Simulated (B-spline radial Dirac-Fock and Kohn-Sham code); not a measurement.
Relativistic shifts of the levels of Ds⁸⁵⁺

System: darmstadtium as Ds⁸⁵⁺, [Ar] 3d7 (predicted ground configuration).

Both columns are ΔSCF binding energies of the configuration average from a B-spline atomic structure program: non-relativistic Hartree-Fock with a point nucleus, and Dirac-Fock with a finite nucleus and the Coulomb interaction alone, averaged over the two j levels with weights 2j+1.

| shell | Hartree-Fock (eV) | Dirac-Fock (eV) | shift (eV) | shift (%) |
| --- | --- | --- | --- | --- |
| 1s | 153241.4 | 190385.3 | +37143.81 | +24.24 |
| 2s | 33193.9 | 44111.0 | +10917.07 | +32.89 |
| 2p | 32503.3 | 36522.6 | +4019.33 | +12.37 |
| 3s | 13239.1 | 16444.4 | +3205.33 | +24.21 |
| 3p | 12917.5 | 14297.6 | +1380.07 | +10.68 |
| 3d | 12390.6 | 12573.7 | +183.18 | +1.48 |

Relativity binds 1s, 2s, 2p, 3s, 3p, 3d more strongly, among those listed most of all 2s in relative terms.

Values without a named source are computed, but for edge energies of neutral atoms, which are taken from tables.
